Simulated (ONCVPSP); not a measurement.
**Pseudopotential generation for lutetium: ONCV, PBEsol, scalar-relativistic.**

- Element: Lu (Z = 71)
- Generator: ONCVPSP 4.0.1
- Type: optimised norm-conserving Vanderbilt (ONCV)
- Functional: PBEsol
- Relativity: scalar-relativistic
- Frozen core: [Kr]
- Valence charge: 35
- Reference configuration: 4d10 4f14 5s2 5p6 5d1 (charge +2)
- Partial waves: 5s: rc 1.10 bohr, ncon 3, nbas 8, qcut 5.8 1/bohr, 2 projectors, debl 2 Ha; 5p: rc 2.20 bohr, ncon 4, nbas 8, qcut 6.1 1/bohr, 2 projectors, debl 3.6 Ha; 4d+5d: rc 0.80 bohr, ncon 4, nbas 9, qcut 19.3 1/bohr, 2 projectors; 4f: rc 1.15 bohr, ncon 5, nbas 10, qcut 16.9 1/bohr, 1 projector
- Local potential: polynomial inside 0.75 bohr (lpopt 5, dvloc0 3 Ha)
- Core correction: Teter function, fcfact 2, rcfact 1.8

In the s channel the program set the typed energies aside and used -2.786, 0.250 Ha.

All-electron outer shells of the reference configuration (PBEsol, scalar-relativistic, ld1.x):

```tsv
shell	level (eV)	outermost node (bohr)	outermost maximum (bohr)
4d	-206.45	0.23	0.48
5s	-75.80	0.57	1.04
5p	-46.36	0.61	1.19
4f	-24.34	–	0.47
5d	-15.01	0.68	1.73
```

**Question.** Estimate the cutoffs (Ha) at which the residual kinetic energy of the hardest occupied pseudo-wave falls to 1 and 0.1 mHa per electron.

**Answer.** 142 Ha and 211 Ha.

**Question.** What does a ghost test show?

**Answer.** Ghosts flagged at negative energy: s at -335.1 eV; GHOST(+) flagged for p at 0.40 eV. A true bound ghost makes a file unfit for plane-wave use.

Its largest configuration-test error is +7.1 meV (4d10 4f14 5s2 5p6 5d0 6s2). 1 of 4 tests not solved or not reliable.

Cost: the ONCVPSP run behind this took 6.9 s (wall time) on one thread (processor not recorded).
